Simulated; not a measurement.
```yaml
crystal:
  periodic: [false, false, false]
  atoms:
    - {symbol: Cr, position_ang: [-0.000206, -0.000031, -0.007570]}
    - {symbol: Cl, position_ang: [-0.007323, -0.013888, 2.406104]}
    - {symbol: Cl, position_ang: [0.006704, 0.013733, -2.420902]}
    - {symbol: O, position_ang: [1.948019, -0.135061, 0.003413]}
    - {symbol: C, position_ang: [2.713450, 0.880905, -0.006262]}
    - {symbol: C, position_ang: [4.198727, 0.557965, 0.002959]}
    - {symbol: C, position_ang: [2.307252, 2.235181, -0.018804]}
    - {symbol: C, position_ang: [0.966615, 2.684297, -0.003746]}
    - {symbol: C, position_ang: [0.691168, 4.179096, 0.008668]}
    - {symbol: O, position_ang: [-0.073211, 1.951600, 0.007935]}
    - {symbol: H, position_ang: [4.837800, 1.456972, -0.011902]}
    - {symbol: H, position_ang: [4.443541, -0.040122, 0.899919]}
    - {symbol: H, position_ang: [4.449106, -0.073440, -0.869384]}
    - {symbol: H, position_ang: [3.095091, 2.998308, -0.022886]}
    - {symbol: H, position_ang: [1.610189, 4.789177, 0.003022]}
    - {symbol: H, position_ang: [0.093931, 4.439560, 0.901687]}
    - {symbol: H, position_ang: [0.075174, 4.452717, -0.867779]}
    - {symbol: O, position_ang: [-1.948353, 0.135169, -0.012192]}
    - {symbol: C, position_ang: [-2.713544, -0.880934, 0.005273]}
    - {symbol: C, position_ang: [-4.198913, -0.558252, 0.003018]}
    - {symbol: C, position_ang: [-2.307073, -2.235100, 0.019690]}
    - {symbol: C, position_ang: [-0.966474, -2.684103, 0.000031]}
    - {symbol: C, position_ang: [-0.690849, -4.178880, -0.007922]}
    - {symbol: O, position_ang: [0.073223, -1.951294, -0.017402]}
    - {symbol: H, position_ang: [-4.837753, -1.457499, 0.010748]}
    - {symbol: H, position_ang: [-4.447185, 0.063933, 0.882658]}
    - {symbol: H, position_ang: [-4.446114, 0.049133, -0.886895]}
    - {symbol: H, position_ang: [-3.094767, -2.998314, 0.030013]}
    - {symbol: H, position_ang: [-1.609714, -4.789059, 0.006108]}
    - {symbol: H, position_ang: [-0.069327, -4.448440, 0.865853]}
    - {symbol: H, position_ang: [-0.099182, -4.443317, -0.903504]}
basis:
  gaussian: {orbitals: def2-SVP, initial_orbitals: start.molden}
total_charge: -2
hamiltonian: {xc: pbe}
correlation: {method: rpa}
scf: {omitted_lower_state_checks: [starts]}
```

The file start.molden holds the orbitals of an earlier run on this structure, at another level or in another basis.

```sh
$ dft run in.yaml --threads 2 --pin off --events-out ev --progress --plain --max-ram 22528MiB --backend cuda --devices 0, --max-vram 18GiB
```

It prints (some lines left out):

```
Functional definition: PBE
3385 factors; integrals over basis functions are off by at most 1.3e-3 eV
mean field evaluation 1: about -72191.8014 eV, gradient 1.9e1 eV
mean field evaluation 2: about -72193.1307 eV, gradient 2.0e0 eV
mean field evaluation 4: about -72193.1621 eV, gradient 7.5e-1 eV
mean field evaluation 8: about -72193.1667 eV, gradient 3.6e-2 eV
mean field -72193.16669704 eV, -2653.0499418304 hartree, gradient 2.8e-6 eV, S^2 0.000000; 0 other end points of the search recorded, 0 dependent functions left out; unrestricted orbitals would lower it
mean field evaluation 16: about -72037.9378 eV, gradient 3.7e1 eV
mean field evaluation 32: about -72048.0625 eV, gradient 1.4e-1 eV
29 core orbitals not correlated: weight in the atoms' cores, before any rotation towards them, 1.000 or more for the frozen orbitals, at most 0.000 for the correlated occupied ones
reference -72037.57132622 eV, -2647.3319174191 hartree; 54, 54 occupied and 250, 250 virtual orbitals, 3385 factors
Error: the energy between an occupied orbital and the lowest state that it is excited into in its spin channel is -0.6331 eV and must be positive: a state without a gap has no random-phase energy
```

Q: Can the result of this run be used?

A: No. The run stopped with an error. The reference has no gap: an occupied orbital lies above an empty one, and the correlation energy can't be formed.

Cost: the calculation behind this (31 atoms in its input) lasted 13 s of wall time on one NVIDIA H100 GPU, with 2 threads of AMD EPYC 7R13. The host and GPU were shared with other jobs. The program was a development build.
